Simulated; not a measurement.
Values are calculated unless marked as measured or tabulated.
Neutral hassium inside a hard spherical wall (all orbitals vanish at R), configuration held at [Rn] 5f14 6d6 7s2 and not refilled when levels cross. Level of theory: scalar-relativistic Kohn-Sham, PBE, spin-polarised, spherical densities, finite nucleus; open shells are filled with parallel spins first (spin-orbit coupling, left out, can overturn this in heavy ions); Fermi nuclear charge, rms radius 5.97 fm (estimated from 0.836 A^(1/3) + 0.57 fm) (a radial shooting solver on a logarithmic mesh with Libxc functionals). Eigenvalues in eV for spin up, with the zero of energy where the potential of the charges vanishes at infinity; a dash marks a level that is unbound or too diffuse for the functional's potential to be trusted. A positive occupied level is held by the wall or, in an anion where self-interaction has pushed it up, behind a barrier. The pressure on the wall is -dE/dV.

| R (bohr) | E (hartree) | kinetic (hartree) | e(6p) | e(5f) | e(7s) | e(6d) | e(7p, empty) | e(7d, empty) | pressure (GPa) |
|---|---|---|---|---|---|---|---|---|---|
| free | -42525.2239 | 54615.186 | -47.747 | -42.948 | -8.342 | -5.985 | -1.311 | - | 0 |
| 20 | -42525.2239 | 54615.186 | -47.747 | -42.948 | -8.342 | -5.985 | -1.311 | - | < 0.0001 |
| 15 | -42525.2239 | 54615.186 | -47.747 | -42.948 | -8.342 | -5.985 | -1.307 | 1.382 | < 0.0001 |
| 12 | -42525.2239 | 54615.186 | -47.745 | -42.947 | -8.341 | -5.984 | -1.282 | 1.999 | 0.000221 |
| 10 | -42525.2238 | 54615.188 | -47.733 | -42.934 | -8.332 | -5.973 | -1.195 | 2.861 | 0.00454 |
| 5 | -42525.0931 | 54616.056 | -45.091 | -40.148 | -5.938 | -3.616 | 4.166 | 17.686 | 17.4 |
| 4 | -42524.6585 | 54618.285 | -40.816 | -35.416 | -0.826 | 0.549 | 13.240 | 34.555 | 125 |
| 3.5 | -42523.9897 | 54621.360 | -36.638 | -30.620 | 5.583 | 5.125 | 23.893 | 51.752 | 380 |
| 3 | -42522.3554 | 54628.520 | -29.625 | -22.420 | 18.995 | 13.733 | 44.917 | 82.369 | 1320 |
| 2 | -42502.5949 | 54708.854 | 17.520 | 26.126 | 135.26 | 78.373 | 201.22 | 277.25 | 32300 |
| 1.5 | -42436.5178 | 54950.868 | 133.51 | 113.55 | 409.38 | 231.83 | 529.71 | 647.70 | 282000 |

Cost: 11 timed runs behind this needed 0.4 to 0.51 s of wall time each (median 0.44 s), on one thread (processor not recorded).
